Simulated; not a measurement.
All-electron atom: Po LXV in [Ar] 3d2. Method: Dirac Kohn-Sham, PBE, spin-unpolarised, spherical densities, finite nucleus; open shells are shared between the two j in proportion to 2j + 1; Fermi nuclear charge, rms radius 5.5628 fm; computed with a radial shooting solver on a logarithmic mesh with Libxc functionals.

Radial electron density D(r) = 4 pi r^2 rho(r):

r (bohr)  D(r) (e/bohr)
0.001071          15.72
0.001208          18.59
0.001351          21.67
0.001523          25.46
0.001717          29.80
0.001921          34.39
0.002165          39.90
0.002422          45.62
0.002731          52.36
0.003079          59.70
0.003444          67.03
0.003883          75.27
0.004378          83.75
0.004897          91.67
0.005521          99.89
0.006176          107.0
0.006963          113.7
0.007851          118.9
0.008781          122.3
0.009901          124.1
0.01107           123.9
0.01249           121.9
0.01408           118.5
0.01575           114.7
0.01775           111.1
0.02002           108.9
0.02239           109.3
0.02525           112.9
0.02824           119.2
0.03184           128.3
0.0359            137.9
0.04015           144.9
0.04527           147.7
0.05104           143.4
0.05709           132.6
0.06437           115.6
0.072             97.82
0.08118           81.49
0.09153           71.89
0.1024            70.21
0.1154            74.10
0.1291            78.66
0.1456            79.22
0.1641            72.05
0.1836            58.80
0.207             41.17
0.2334            24.62
0.261             13.04
0.2943            5.505
0.3292            2.041
0.3712           0.5640
0.4185           0.1207
0.4681          0.02213
0.5278         0.002646
0.595         0.0002220

D(r) has 3 maxima, at r = 0.0103, 0.0449, 0.139 bohr, and minima at 0.0208, 0.0992 bohr, inside which lie 2.06, 10.77 electrons.

Time and hardware: the run behind this took 0.06 s on one thread (processor not recorded).
